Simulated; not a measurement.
W(NEt)Br4 (C2H5Br4NW), relaxed as a singlet with RKS r2SCAN-D4/def2-SVP, starting from the GFN2-xTB geometry. Force threshold 0.02 eV/Å.

In the def2 sets W takes a core potential; there is no spin–orbit coupling.

Start:

```
atom    x (Å)    y (Å)    z (Å)
  W1   1.5340  -0.0268  -1.1051
  N2   0.1779  -0.6205  -0.1422
  C3  -0.9640  -0.7872   0.6709
  C4  -1.4874   0.5948   1.0902
  H5  -1.7423  -1.3326   0.1139
  H6  -0.7054  -1.3796   1.5626
  H7  -2.3708   0.4880   1.7118
  H8  -0.7182   1.1259   1.6523
  H9  -1.7433   1.1765   0.2037
Br10   2.6423  -2.0306  -2.0129
Br11   3.3920   0.0873   0.5203
Br12   1.4314   2.4264  -0.9124
Br13   0.5539   0.2787  -3.3531
```

```tsv
step	energy (eV)	largest force component (eV/Å)	SCF passes
1	-285624.5515	2.496	25
2	-285624.6338	0.835	29
3	-285624.6788	0.404	22
4	-285624.6800	0.172	24
5	-285624.6894	0.163	22
6	-285624.6957	0.070	22
7	-285624.6964	0.035	23
8	-285624.6968	0.004	23
```

Force components are those of the run's own axes.

End:

Cartesian coordinates in Å:
```
W 1.584 0.002 -1.136
N 0.237 -0.439 -0.176
C -0.895 -0.713 0.637
C -1.561 0.572 1.121
H -1.594 -1.330 0.043
H -0.554 -1.334 1.487
H -2.426 0.320 1.753
H -0.857 1.176 1.712
H -1.908 1.175 0.271
Br 2.456 -2.190 -1.916
Br 3.417 0.014 0.546
Br 1.561 2.482 -0.962
Br 0.541 0.264 -3.380
```

By distances, no bond broke or formed. The bond that changes most is W1–N2, from 1.77 to 1.71 Å (atoms count from 1).

No frequencies were taken in this run, so the end may be a saddle point.

Hardware: 2 threads of AMD EPYC 7R13 on a shared host and a share (18 GiB) of an NVIDIA H100 80GB HBM3. Wall time 37 s, peak host memory 0.89 GiB.
